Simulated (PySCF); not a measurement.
Four-centre ligand exchange

Start structure (CH₈FNSi, closed shell), relaxed at PBE0-D4/def2-TZVP:

```
12
angstrom
Si -1.6452 0.2462 0.0768
F -1.9189 -1.2017 0.7432
H -1.2332 0.2452 -1.3515
H -0.9304 1.2363 0.9243
H -3.0525 0.7600 0.0406
H 0.7366 -0.9377 1.1621
N 0.5639 -0.6983 0.1930
C 1.5797 0.2045 -0.3241
H 0.5400 -1.5677 -0.3263
H 1.5556 1.1339 0.2482
H 1.3417 0.4510 -1.3603
H 2.5961 -0.2001 -0.2876
```

The step: CH₅N ([CH3][NH2]) + SiH₃F ([F][SiH3]) → CH₇NSi ([CH3][NH][SiH3]) + HF; bonds formed: Si1–N7, F2–H6; bonds broken: Si1–F2, H6–N7. Program: PySCF 2.14 with density fitting (its default auxiliary sets; JK sets also for MP2 and CCSD(T)). Basis: def2-TZVPP and def2-QZVPP. Cores are frozen in the correlated methods. Extrapolation: Hartree–Fock as exp(−7.88 √X), correlation as X^−2.97. Energies below are by CCSD(T) at an estimated basis limit (MP2 extrapolated from triple and quadruple zeta, plus CCSD(T) − MP2 in triple zeta).

What are the electronic barrier and the energy of the step, from the start structure to the end structure? (An estimate is asked for; the value comes from the calculation.)

By the calculation: Barrier 120.3 kJ/mol; step energy 56.2 kJ/mol (uphill); reverse barrier, their difference, 64.1 kJ/mol. Barrier and step energy count from the start structure, the reverse barrier from the end structure.

The saddle point: One imaginary mode of 577i cm⁻¹.
```tsv
pair	start (Å)	saddle (Å)	end (Å)
Si1–N7	2.41	1.85	1.75
F2–H6	2.70	1.25	0.96
Si1–F2	1.62	2.19	3.57
H6–N7	1.01	1.17	1.66
```

Zero-point energy (harmonic, PBE0-D4): ZPE is 248.7 kJ/mol at the start and 239.7 kJ/mol at the saddle, so the barrier goes from 120.3 to 111.3 kJ/mol.

The T1 diagnostic stays at or below 0.012.

The step is the kind of exchange with an N–H group that builds nitride films in atomic layer and chemical vapour deposition.

Labels in which every atom is bracketed show which atoms are joined, not bond orders.

For scale, one of the runs: CCSD(T)/def2-TZVPP, 247 basis functions, launched by `OMP_NUM_THREADS=4 python run.py`. Hardware: 4 CPU threads of an Arm Neoverse V1, shared host. Wall time 20 min; peak host memory 5.4 GiB.
